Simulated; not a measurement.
Task: These are the eigenvalues of the occupied orbitals of an atom or ion with whole-number occupations (eV). Method: Dirac Kohn-Sham, PBE, spin-unpolarised, spherical densities, finite nucleus; Fermi nuclear charge, rms radius of each element as measured or else 0.836 A^(1/3) + 0.57 fm; computed with a radial shooting solver on a logarithmic mesh with Libxc functionals.

orbital  eigenvalue
1s1/2     -98398.37
2s1/2     -17937.12
2p1/2     -17269.15
2p3/2     -14518.69
3s1/2     -4430.688
3p1/2     -4125.396
3p3/2     -3503.324
3d3/2     -3004.171
3d5/2     -2873.915
4s1/2     -1088.561
4p1/2     -953.5653
4p3/2     -797.1961
4d3/2     -577.8633
4d5/2     -548.7235
4f5/2     -262.4487
4f7/2     -255.4046
5s1/2     -243.0675
5p1/2     -194.0745
5p3/2     -161.3333
5d3/2      -90.7942
5d5/2      -86.3114
6s1/2      -60.9840
6p1/2      -47.9105

Which element is it, and in what charge state? The configuration may be excited. Open shells, if any, fill j = l - 1/2 first.

Result: Z = 86, radon, charge +4: Rn4+ in [Hg] 6p2. The list shows which subshells hold electrons but not how many an open one holds; the 1s level, -3616.1 hartree, gives Z - s = 85.0 by -(Z - s)^2/2, which with screening and relativity narrows Z to a few neighbours, and the depths of the outer levels then fix element, charge and occupations together.

Cost: the run behind this took 0.16 s (wall time) on one thread (processor not recorded).
